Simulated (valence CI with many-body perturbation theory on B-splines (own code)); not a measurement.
Fl³³⁺: fill in the table

Computed by valence CI with perturbative core correlation (CI+MBPT): three valence electrons over a frozen Dirac-Fock core [Xe] 4f14 5d10, a basis of 8 s, 8 p, 9 d, 9 f, 6 g, 3 h, 2 i functions for each j, with the one-electron correlation potential Σ1, the two-electron term Σ2, the three-electron term Σ3, Breit, model QED; selected CI, second order for the rest, scaled by the run's own slope (own B-spline code, finite nucleus).

No measured spectrum was set against this ion. As an estimate, large intervals hold to a few tenths of a per cent, small ones and those within an open d or f shell to about a per cent. The start configuration was taken from a lighter ion of the sequence.

| Level | E (cm⁻¹) |
| --- | --- |
| (5f5/2^3) J=9/2 | 0.0 |
| (5f5/2^3) J=3/2 | 27811 |
| (5f5/2^3) J=5/2 | 46504 |
| (5f5/2^2 5f7/2) J=11/2 [a] | ? |
| (5f5/2^2 5f7/2) J=9/2 [a] | 88291 |
| (5f5/2^2 5f7/2) J=5/2 [a] | 97975 |
| (5f5/2^2 5f7/2) J=3/2 [a] | 98600 |
| (5f5/2^2 5f7/2) J=13/2 | 98966 |
| (5f5/2^2 5f7/2) J=7/2 [a] | 100500 |
| (5f5/2^2 5f7/2) J=7/2 [b] | 112400 |
| (5f5/2^2 5f7/2) J=15/2 | ? |
| (5f5/2^2 5f7/2) J=5/2 [b] | ? |
| (5f5/2^2 5f7/2) J=1/2 | ? |
| (5f5/2^2 5f7/2) J=3/2 [b] | 121330 |
| (5f5/2^2 5f7/2) J=11/2 [b] | ? |
| (5f5/2^2 5f7/2) J=9/2 [b] | 133240 |
| (5f5/2 5f7/2^2) J=13/2 [a] | 158610 |
| (5f5/2^2 6s) J=7/2 | ? |
| (5f5/2^2 5f7/2) J=7/2 [c] | 172680 |
| (5f5/2 5f7/2^2) J=9/2 [a] | 173070 |

Levels are named by their leading jj configuration (3d3/2^4 stands for four electrons in 3d with j = 3/2), which in mixed levels can hold well under half, so a name can repeat and another be missing. Letters in brackets count levels of one name in rising energy.

(1) The levels stand in rising order. What does the calculation give for the missing energies?

## Answers

(1) (5f5/2^2 5f7/2) J=11/2 [a] 72918; (5f5/2^2 5f7/2) J=15/2 113200; (5f5/2^2 5f7/2) J=5/2 [b] 120660; (5f5/2^2 5f7/2) J=1/2 121160; (5f5/2^2 5f7/2) J=11/2 [b] 123540; (5f5/2^2 6s) J=7/2 169980.

Run time: the calculation behind this took 2.9 min of wall time on one thread of Intel Xeon at 2.3 GHz. The host was shared with other jobs.
